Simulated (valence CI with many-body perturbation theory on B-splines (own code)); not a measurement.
Ts14+: what the settings do

Calculated by valence CI with perturbative core correlation (CI+MBPT): three valence electrons over a frozen Dirac-Fock core [Rn] 5f14, radial functions for each j: 6 s, 6 p, 5 d, 5 f, 1 g, with the one-electron correlation potential Σ1 (screened to all orders), the two-electron term Σ2, the three-electron term Σ3, Breit, model QED; selected single and double excitations, second order for the rest, scaled by the run's own slope (own B-spline code, finite nucleus).

No measured spectrum was set against this ion. As an estimate, terms of the open shell hold to 2 to 4 % of their energy, and close levels can change places. Only levels of the ground parity were solved; by the run's estimate the other parity begins above the list, which can be wrong where configurations are misplaced. The start configuration was taken from a lighter ion of the sequence.

The reference run has the lowest level (6d3/2^3) J=3/2 and an ionisation energy of 248.722 eV. Its largest variational space holds 3173 state functions.

Levels are named by their leading jj configuration (3d3/2^4 stands for four electrons in 3d with j = 3/2), which in mixed levels can hold well under half, so a name can repeat and another be missing. Letters in brackets count levels of one name in rising energy.

Changed runs:
A. cutoff of virtual states (hartree) 27378 → 1920
B. selection threshold (hartree) 2e-08 → 1e-06
C. highest l with Σ1, explicit Σ2 and valence Breit (higher l get mean screening factors) 3 → 1
D. Davidson iteration limit 60 → 1 (bad on purpose)

Excitation energies of the reference run in cm⁻¹, and shifts in cm⁻¹:

```tsv
Level	Reference	A	B	C	D
(6d3/2^2 6d5/2) J=5/2 [a]	59014	-11	0	-3138	-0.6
(6d3/2^2 6d5/2) J=3/2	65540	-11	0	-3767	+1.7
(6d3/2^2 6d5/2) J=7/2	71348	-12	-0.1	-3681	+5.6
(6d3/2^2 6d5/2) J=1/2	71483	-11	-0.1	-4180	+1.0
(6d3/2^2 6d5/2) J=9/2	72246	-11	-0.1	-3494	+3.3
(6d3/2^2 6d5/2) J=5/2 [b]	97887	-12	-0.1	-5670	+10
(6d3/2 6d5/2^2) J=7/2 [a]	129199	-23	0	-6789	+0.9
(6d3/2 6d5/2^2) J=9/2	134958	-23	0	-6942	+0.9
(6d3/2 6d5/2^2) J=3/2 [a]	139482	-23	0	-7896	+1.4
(6d3/2 6d5/2^2) J=1/2	141557	-23	0	-8001	+1.8
(6d3/2 6d5/2^2) J=5/2 [a]	144856	-22	0	-8066	+5.7
(6d3/2 6d5/2^2) J=11/2	146554	-23	+1.2	-7271	-5.2
Ionisation energy (eV)	248.722	-0.007	0	-1.183	-0.00064
```

Run D: The Davidson iterations stopped at their limit.

Cost: 5 timed runs behind this (1 unconverged or failed) lasted 44 to 72 s of wall time each (median 67 s), on one thread of Arm Neoverse V1. The hosts were shared with other jobs.
